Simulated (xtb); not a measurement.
H2ClSi, charge +1, singlet, from a rough starting geometry (a state made from the parent by changing its charge).

xtb was given this input:
```
$ xtb mol.xyz --gfn 2 --chrg 1 --opt vtight --json

# file mol.xyz
4

Si    -0.08958452     0.01759922     0.02677615
Cl     1.84280465    -0.01524746     0.01752799
H     -0.86994529     1.27090600    -0.07886137
H     -0.88837059    -1.23096827    -0.04471942
```

Task: Give the HOMO-LUMO gap at the level xtb with GFN2-xTB.

Result: 3.99 eV

Task: Estimate the total energy at the end of the optimisation that GFN2-xTB returns for this input.

Result: -6.8863 Eh
